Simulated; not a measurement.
Results of a calculation; reference values are marked as such.
Nb, 41 electrons, occupied as [Ar] 3d10 4s2 4p5.5 4d4 5s1 5p0.5 (fractional occupations, a model configuration).

Level of theory: scalar-relativistic Kohn-Sham, SCAN, spin-unpolarised, spherical densities, finite nucleus; meta-GGA in the generalised Kohn-Sham scheme; Fermi nuclear charge, rms radius 4.324 fm (a radial shooting solver on a logarithmic mesh with Libxc functionals).

Energy parts (eV):
part                       energy
total                 -103941.066
kinetic                107022.618
electron-nucleus      -250275.851
Hartree                 42556.563
exchange-correlation    -3244.397

Orbitals (lengths in bohr, moments of r in powers of bohr):
orbital  occ.  eigenvalue (eV)      <r>
1s          2        -18854.57  0.03610
2s          2        -2653.409   0.1579
2p          6        -2366.633   0.1377
3s          2        -451.1403   0.4420
3p          6        -356.3843   0.4450
3d         10        -202.3411   0.4328
4s          2         -63.0529    1.157
4p        5.5         -38.2443    1.294
4d          4          -4.7648    2.045
5s          1          -4.8689    3.598
5p        0.5          -1.5409    4.980

The highest occupied level is 5p at -1.541 eV. Summed over all electrons, <r^2> = 68.12 bohr^2, which gives a Langevin (diamagnetic) susceptibility term of -53.9 x 10^-6 cm^3/mol. The density falls to 0.001 e/bohr^3 at r = 4.96 bohr. The electron density at the nucleus is 8.402e+04 e/bohr^3 (large components only).

Cost: the run behind this took 0.13 s (wall time) on one thread (processor not recorded).
